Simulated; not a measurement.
**Molecular dynamics of CH4BNSSi**

Input file:

```yaml
crystal:
  periodic: [false, false, false]
  atoms:
    - { symbol: B, position_ang: [-1.265284, 0.652973, 0.560308] }
    - { symbol: Si, position_ang: [0.215973, -0.607454, 0.789832] }
    - { symbol: S, position_ang: [0.927804, -1.471211, -1.056686] }
    - { symbol: C, position_ang: [1.170414, 0.008253, -1.877796] }
    - { symbol: "N", position_ang: [1.351049, 1.022101, -2.48597] }
    - { symbol: H, position_ang: [-1.759093, 0.861207, -0.483201] }
    - { symbol: H, position_ang: [-1.692935, 1.218987, 1.495445] }
    - { symbol: H, position_ang: [-0.196133, -1.748252, 1.579068] }
    - { symbol: H, position_ang: [1.336705, 0.017197, 1.4619] }
magnetization:
  spin_polarized: true
basis:
  gaussian: { orbitals: STO-3G }
hamiltonian:
  xc: pbe0
  dispersion: d4
md:
  timestep: 0.25
  n_steps: 207
  ensemble: nvt_nose_hoover
  temperature: 2000.0
  initial_velocities: maxwell_boltzmann
  seed: 472792
  nose_hoover: { tau: 100.0, chain_length: 1 }
```

Run as:

```bash
$ dft run input.yaml --threads 1 --pin off --max-ram 2048MiB --backend cpu --events-out ev --progress --plain --runs-dir out
```

It starts from a relaxed structure.

Output, in part (step lines, the closing report, with atoms numbered from 0):

```
md step     0: t =     0.00 fs  T =  2000.0 K  F+E_penalty+E_count = -21718.01534847 eV  E_kin = 1.809640 eV  conserved = -21716.20570849 eV  (25 SCF iters)
[... lines left out ...]
Total energy: -21717.00095427 eV, -798.0850647575 hartree
Atom 0 at    -1.431994     0.432326     0.918013 Å, force    -2.173907     1.782512     1.071718 eV/Å
Atom 1 at     0.207526    -0.422499     0.652811 Å, force     1.346037    -0.706267     0.882988 eV/Å
Atom 2 at     0.899096    -1.445914    -1.061664 Å, force    -0.561656    -2.990608     0.960591 eV/Å
Atom 3 at     1.248039    -0.164014    -1.972239 Å, force     1.749615     6.617171    -3.333161 eV/Å
Atom 4 at     1.516451     0.928407    -2.456136 Å, force    -0.667322    -3.003377     0.787654 eV/Å
Atom 5 at    -1.921848     1.178535     0.145891 Å, force    -0.172168    -0.318990     0.132278 eV/Å
Atom 6 at    -1.950837     0.354842     2.034865 Å, force     0.713492    -0.018886    -1.556310 eV/Å
Atom 7 at     0.057162    -1.658596     1.255335 Å, force    -0.344021    -1.495985     1.541357 eV/Å
Atom 8 at     1.216964     0.237466     1.467805 Å, force     0.109930     0.134430    -0.487115 eV/Å
Dipole moment:    -0.291292    -0.300618     0.558900 e Å
```

The steps, from the saved trajectory:

| time (fs) | T (K) | potential energy less start (eV) | conserved less start (meV/atom) |
| --- | --- | --- | --- |
| 0 | 2000 | 0.000 | 0.00 |
| 1.5 | 1638 | 0.328 | 0.12 |
| 3 | 1266 | 0.667 | 0.27 |
| 4.5 | 1473 | 0.478 | 0.05 |
| 6 | 1370 | 0.572 | 0.06 |
| 7.5 | 859 | 1.036 | 0.19 |
| 9 | 529 | 1.335 | 0.24 |
| 10.5 | 648 | 1.227 | 0.18 |
| 12 | 944 | 0.960 | 0.09 |
| 13.5 | 991 | 0.918 | 0.08 |
| 15 | 807 | 1.088 | 0.21 |
| 16.5 | 942 | 0.967 | 0.15 |
| 18 | 1181 | 0.752 | 0.07 |
| 19.5 | 1104 | 0.825 | 0.13 |
| 21 | 896 | 1.016 | 0.17 |
| 22.5 | 787 | 1.117 | 0.19 |
| 24 | 901 | 1.017 | 0.18 |
| 25.5 | 1117 | 0.823 | 0.06 |
| 27 | 942 | 0.985 | 0.11 |
| 28.5 | 704 | 1.204 | 0.24 |
| 30 | 901 | 1.029 | 0.10 |
| 31.5 | 982 | 0.959 | 0.11 |
| 33 | 861 | 1.072 | 0.15 |
| 34.5 | 758 | 1.170 | 0.20 |
| 36 | 903 | 1.043 | 0.19 |
| 37.5 | 1213 | 0.767 | 0.11 |
| 39 | 1289 | 0.705 | 0.09 |
| 40.5 | 1129 | 0.857 | 0.24 |
| 42 | 1351 | 0.662 | 0.14 |
| 43.5 | 1583 | 0.460 | 0.04 |
| 45 | 1314 | 0.712 | 0.16 |
| 46.5 | 1025 | 0.981 | 0.22 |
| 48 | 1064 | 0.951 | 0.18 |
| 49.5 | 1224 | 0.813 | 0.12 |
| 51 | 1187 | 0.854 | 0.07 |

All steps were run. The conserved energy stayed within 0.29 meV per atom of its start (net change 0.09 meV per atom), so the integration is sound. The mean temperature of the second half is 46 % below the set value. A run of 0.052 ps of so small a system gives no equilibrium averages. Limits of this set-up: minimal basis.

The same pairs are bonded in the first frame and the last. Pairs count as bonded within 1.25 times the sum of covalent radii (0.12 Å more for H–H).

Last frame:

```xyz
9
Properties=species:S:1:pos:R:3
B -1.432 0.432 0.918
Si 0.207 -0.422 0.653
S 0.899 -1.446 -1.062
C 1.248 -0.164 -1.972
N 1.516 0.928 -2.456
H -1.922 1.179 0.146
H -1.951 0.355 2.035
H 0.057 -1.659 1.255
H 1.217 0.237 1.468
```

The run took 8.6 min on 1 thread of Arm Neoverse V2, with other jobs on the host, peak memory 0.13 GiB.
